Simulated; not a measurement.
The bohrium ion Bh4+, 103 electrons, occupied as [Rn] 5f14 6d3. Method: scalar-relativistic Kohn-Sham, PBEsol, spin-polarised, spherical densities, point nucleus; open shells are filled with parallel spins first (spin-orbit coupling, left out, can overturn this in heavy ions); computed with a radial shooting solver on a logarithmic mesh with Libxc functionals.

Normalised radial functions P(r) = r R(r), r in bohr:

```
   r/bohr * 6d down (the largest magnitude, 0.809, reaches the edge; | marks zero)
0.0004693                             *
 0.000636                             *
0.0008689                             *
 0.001178                             *
 0.001596                             *
 0.002163                             *
 0.002955                             *
 0.004005                             *
 0.005427                             *
 0.007414                             *
  0.01005                             *
  0.01362                             |*
  0.01846                             |*
  0.02521                             | *
  0.03417                             |  *
  0.04631                             |    *
  0.06327                             |      *
  0.08575                             |     *
   0.1162                             | *
   0.1575                        *    |
   0.2152                    *        |
   0.2916                         *   |
   0.3952                             |       *
   0.5399                             |             *
   0.7317                             |   *
   0.9917              *              |
    1.344  *                          |
    1.836  *                          |
    2.488            *                |
    3.373                      *      |
    4.607                           * |
    6.244                             *
```

6d down (empty): eigenvalue -40.816 eV, 3 radial nodes at r = 0.126, 0.324, 0.780 bohr, <r> = 1.81 bohr, 90 % of the charge inside 2.66 bohr.

The run behind this took 0.41 s of wall time on one thread (processor not recorded).
